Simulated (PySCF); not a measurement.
Radon: highly charged ions in a basis for the neutral atom

Rn¹⁸⁺ [Xe] 4f14, Rn¹⁹⁺ [Kr] 4d10 4f14 5s2 5p5. Computed with PySCF 2.14 in cc-pVTZ-PP with ECP60MDF, with scalar relativity through the core potential. No spin-orbit coupling, so a gap to NIST mixes the basis error with missing relativistic terms.

Changed run: basis of the neutral atom used for a highly charged ion. This setting is unsound on purpose.

```
species  method  sound run (hartree)  changed run (hartree)  converged
  Rn¹⁸⁺     UHF              not run             -178.24081        yes
  Rn¹⁸⁺  M06-2X              not run             -178.52685        yes
  Rn¹⁸⁺  r2SCAN              not run             -178.75540        yes
  Rn¹⁹⁺     UHF              not run             -160.32494        yes
  Rn¹⁹⁺  M06-2X              not run             -160.58321        yes
  Rn¹⁹⁺  r2SCAN              not run             -160.76942        yes
```

Ionisation energy of Rn¹⁸⁺:

```tsv
method	changed run (eV)	NIST (eV)
UHF	487.52	488 ± 25
M06-2X	488.27	488 ± 25
r2SCAN	489.42	488 ± 25
```

The contracted functions were made for the neutral atom and can be too rigid for a highly charged ion.

Timing: 16 of the runs behind this (PySCF) took 0.01 to 1.4 s of wall time each (median 0.53 s), on one thread of Arm Neoverse V2. The hosts were shared with other jobs, which can slow a run. Work shared with other runs, such as the integrals, isn't counted.
